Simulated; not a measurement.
Forces on Pr(OMe)3 (C₃H₉O₃Pr) at its r2SCAN-D4/def2-SVP geometry. The state is a triplet with charge 0.

In the def2 sets Pr takes a core potential; there is no spin–orbit coupling. With an open 4f shell the SCF may have ended on a state above the lowest.

PBE-D4/def2-TZVP, largest force 0.56 eV/Å:

```xyz
16
positions Å, forces eV/Å
Pr    0.738    0.446    0.975    0.153    0.094    0.184
O     2.049   -0.143   -0.556   -0.033    0.026    0.149
C     2.698   -0.533   -1.717    0.273   -0.160   -0.463
H     3.425   -1.349   -1.529   -0.043    0.038    0.029
H     3.264    0.303   -2.177   -0.040   -0.012    0.049
H     1.990   -0.904   -2.486    0.000    0.026    0.057
O    -0.410   -1.142    1.726    0.124    0.083    0.004
C    -1.332   -2.141    1.998   -0.370   -0.403    0.125
H    -1.280   -2.470    3.057    0.026    0.040   -0.044
H    -1.164   -3.042    1.373    0.024    0.060    0.010
H    -2.374   -1.808    1.815    0.059    0.019   -0.006
O    -0.570    1.891    0.210    0.102   -0.008    0.112
C    -1.541    2.570   -0.512   -0.388    0.269   -0.286
H    -1.097    3.315   -1.204    0.019   -0.042    0.038
H    -2.237    3.122    0.153    0.048   -0.033    0.005
H    -2.160    1.886   -1.127    0.047    0.002    0.037
```

r2SCAN-D4/def2-TZVP, largest force 0.66 eV/Å:

```
Pr 0.106 0.049 0.117
O 0.041 -0.008 0.000
C 0.317 -0.187 -0.545
H -0.209 0.217 0.011
H -0.171 -0.181 0.166
H 0.139 0.111 0.240
O -0.001 -0.025 0.035
C -0.434 -0.473 0.144
H 0.031 0.128 -0.270
H 0.004 0.269 0.136
H 0.296 -0.034 0.028
O -0.015 0.062 0.020
C -0.454 0.310 -0.335
H -0.057 -0.212 0.197
H 0.212 -0.162 -0.122
H 0.193 0.136 0.178
```

Wall time of the runs with 16 atoms in the input: PBE-D4/def2-TZVP single point, 92 s; r2SCAN-D4/def2-TZVP single point, 2.9 min. They ran on 4 threads of Intel Xeon at 2.7 GHz. Launch command: `dft run in.yaml --threads 4 --pin off --events-out ev --progress --plain --max-ram 6963MiB`. This isn't a like-for-like benchmark. The hosts were shared, and the program was a development build.
